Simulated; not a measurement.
Gas-phase electronic energies from the program, PBE0-D4/def2-TZVP geometries. CCSD(T)/CBS is the MP2 limit (def2-TZVPP, def2-QZVPP) plus CCSD(T) − MP2 in def2-TZVPP, frozen cores. Functionals use def2-TZVPP. B3LYP here is the variant with VWN-RPA as its local correlation; programs differ in this. For Ge outer-core shells are correlated without core-valence functions, which leaves a few kJ/mol of doubt a bond. Scalar relativity is left out up to krypton. Each species was taken in one conformer, which may not be the lowest.

Reaction (redistribution): `[GeH3][SiH2][SiH2][SiH2][GeH3]` + `O=C=N[SiH3]` → `[SiH3][SiH2][SiH2][SiH2][GeH3]` + `O=C=[N][GeH3]`

`[GeH3][SiH2][SiH2][SiH2][GeH3]`:

Z-matrix (Å, degrees):
```
Ge
Si 1 2.380
H 1 1.538 2 110.0
H 1 1.538 2 111.3 3 120.2
H 1 1.538 2 110.3 3 -119.3
Si 2 2.338 1 109.7 3 61.9
H 2 1.490 1 108.8 3 -57.3
H 2 1.489 1 109.7 3 -175.7
Si 6 2.337 2 108.2 1 -50.0
H 6 1.490 2 110.5 1 -170.1
H 6 1.490 2 109.6 1 70.4
Ge 9 2.380 6 109.7 2 -50.5
H 9 1.489 6 111.3 2 -172.1
H 9 1.490 6 109.0 2 68.6
H 12 1.538 9 110.3 6 -58.0
H 12 1.538 9 111.3 6 -178.5
H 12 1.538 9 110.0 6 61.3
```

`O=C=N[SiH3]`:

Cartesian coordinates in Å:
```
O -0.311 2.927 0.714
C -0.191 1.801 0.440
N -0.070 0.651 0.160
Si 0.106 -0.997 -0.243
H 1.353 -1.511 0.369
H 0.174 -1.125 -1.718
H -1.062 -1.746 0.278
```

`[SiH3][SiH2][SiH2][SiH2][GeH3]`:

```xyz
17

Si    0.382   -2.550   -0.588
Si    1.696   -0.626   -0.785
Si    1.366    0.739    1.086
Si   -0.933    1.024    1.396
Ge   -1.942    1.702   -0.651
H     0.578   -3.462   -1.747
H     0.736   -3.279    0.660
H    -1.053   -2.167   -0.519
H     1.283    0.125   -2.005
H     3.132   -0.996   -0.929
H     1.977    0.100    2.286
H     2.010    2.067    0.880
H    -1.212    2.036    2.453
H    -1.531   -0.272    1.821
H    -1.289    2.996   -1.164
H    -3.449    1.952   -0.476
H    -1.750    0.612   -1.719
```

`O=C=[N][GeH3]`:

Cartesian coordinates in Å:
```
O -2.500 1.576 -0.168
C -1.495 1.011 -0.341
N -0.464 0.454 -0.594
Ge 0.865 -0.570 0.145
H 1.852 -0.847 -0.989
H 0.229 -1.863 0.671
H 1.513 0.239 1.275
```

```csv
species,B3LYP-D4 energy (Eh)
`[GeH3][SiH2][SiH2][SiH2][GeH3]`,-5029.91964
`O=C=N[SiH3]`,-459.52613
`[SiH3][SiH2][SiH2][SiH2][GeH3]`,-3242.38800
`O=C=[N][GeH3]`,-2247.03389
```

Question: Work out ΔE.

Answer: ΔE = (-3242.38800) + (-2247.03389) − (-5029.91964) − (-459.52613) = 0.02388 Eh = +15.0 kcal/mol. CCSD(T)/CBS gives +14.7 kcal/mol.

Largest T1 diagnostic among the species: 0.016.

Leaving LDA and LC-ωPBE aside and taking each functional with its dispersion term where it has one, the values, not all of them listed here, spread over 2.8 kcal/mol, from revPBE-D4 to BHLYP-D4. LDA lies +1.4 kcal/mol from PBE without D4. From BLYP to BHLYP (50 % exact exchange), in def2-TZVPP and without D4, ΔE moves by +0.8 kcal/mol.

Wall times of runs on species here (7 to 17 atoms): revPBE-D4/def2-TZVPP single point (4 runs), 1.2 to 5.5 s each on 2 to 3 threads, plus one NVIDIA H100 GPU for 2 of the runs; BHLYP-D4/def2-TZVPP single point (4 runs), 1.8 to 4 s each on 2 to 3 threads, plus one NVIDIA H100 GPU for 2 of the runs; PBE0-D4/def2-TZVPP single point (4 runs), 1.6 to 5.5 s each on 2 to 3 threads, plus one NVIDIA H100 GPU for 2 of the runs; MP2/def2-QZVPP single point (3 runs), 8 to 13 s each on 2 to 3 threads, plus one NVIDIA H100 GPU for 2 of the runs; CCSD(T)/def2-TZVPP single point (4 runs), 3.8 to 34 s each on 2 to 3 threads, plus one NVIDIA H100 GPU for 3 of the runs; PBE0-D4/def2-TZVP vibrational analysis (2 runs), 55 to 85 s each on 2 threads. The processor was AMD EPYC 7R13 (where recorded). Some hosts and some GPUs were shared, so the times are rough. The program was a development build.
